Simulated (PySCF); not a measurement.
**B(THF)H3: computed shieldings and shifts**

B(THF)H3, C4H11BO, point group C1.

Cartesian coordinates in Å; atom numbers follow the order of the lines, from 1:
```xyz
17

B     0.4771    0.5009   -2.1073
O     0.3178    0.4875   -0.4987
C     1.0507   -0.5081    0.2331
C     0.3844   -0.5084    1.5911
C    -1.0827   -0.3113    1.2151
C    -1.0114    0.6564    0.0435
H     2.1061   -0.2085    0.2236
H     0.9440   -1.4729   -0.2909
H     0.5698   -1.4373    2.1480
H     0.7512    0.3335    2.1994
H    -1.5204   -1.2686    0.8923
H    -1.6969    0.0779    2.0388
H    -1.7309    0.4433   -0.7582
H    -1.1032    1.7110    0.3416
H     1.6853    0.4782   -2.2822
H    -0.0632    1.5410   -2.4493
H    -0.1065   -0.5149   -2.4796
```

GIAO calculations in PySCF on the PBE0-D3(BJ)/def2-SVP structure: isolated species, non-relativistic, equivalent atoms averaged; basis pcSseg-1.

(1) Give the isotropic shieldings (ppm) with KT2, PBE0.

(2) And the chemical shifts, against references computed in the same way?

(3) Which part of the shielding of O2 depends on the functional?

(4) What couplings does B3LYP/pcJ-1 (spin–dipole term only in couplings to heteroatoms) give?

Results:

(1) 
```
             atoms                          environment    KT2   PBE0
                O2              oxygen bonded to 2 C, B  272.0  286.3
             C3/C6           carbon bonded to C, O, 2 H  105.2  107.1
             C4/C5            carbon bonded to 2 C, 2 H  153.8  156.3
                B1               boron bonded to O, 3 H  102.6  104.1
     H7/H8/H13/H14  hydrogen on a carbon bonded to C, O  27.33  27.45
       H15/H16/H17      hydrogen on a boron bonded to O  28.00  28.26
    H9/H10/H11/H12   hydrogen on a carbon bonded to 2 C  29.32  29.46
HOMO–LUMO gap (eV)                                    –   6.03   8.26
```

(2) 
| atoms | nucleus, reference | KT2 | PBE0 |
| --- | --- | --- | --- |
| O2 | ¹⁷O, H2O | 58.7 | 48.2 |
| C3/C6 | ¹³C, TMS | 78.0 | 77.3 |
| C4/C5 | ¹³C, TMS | 29.4 | 28.1 |
| B1 | ¹¹B, BF3·OEt2 | -2.7 | -3.4 |
| H7/H8/H13/H14 | ¹H, TMS | 3.84 | 3.82 |
| H15/H16/H17 | ¹H, TMS | 3.18 | 3.01 |
| H9/H10/H11/H12 | ¹H, TMS | 1.86 | 1.80 |

(3) Diamagnetic: KT2 401, PBE0 401 ppm; paramagnetic: KT2 -129, PBE0 -115 ppm. The diamagnetic part, set mainly by inner electrons, hardly moves; the paramagnetic part goes with low-lying magnetically allowed excitations and carries the spread.

(4) ¹J(C3,H7) = 159.1, ¹J(C4,H9) = 139.2, ¹J(B1,H15) = 119.5, ¹J(C3,C4) = 35.6, ¹J(C4,C5) = 31.0, ¹J(O2,C3) = 15.8, ¹J(B1,O2) = 11.6, ²J(H9,H10) = -13.8, ²J(H7,H8) = -9.8, ²J(O2,H7) = -7.2, ²J(H15,H16) = -6.9, ²J(O2,H15) = -6.5, ²J(C4,H11) = -3.0, ²J(C3,C6) = 2.5 Hz (averaged over equivalent pairs; isotopes ¹³C, ¹H, ¹¹B, ¹⁷O).

Experimental scales use liquid or dissolved standards, which lie at an offset from isolated H2O (liquid H2O: subtract about 36 ppm).

Wall-clock times with 17 atoms in the input: PBE0/pcSseg-1 NMR shielding, 52 s; KT2/pcSseg-1 NMR shielding, 63 s; B3LYP/pcJ-1 indirect spin-spin coupling, 92 s. They ran on one thread of AMD EPYC. The times give a sense of scale, and aren't a controlled comparison. The hosts were shared with other jobs.
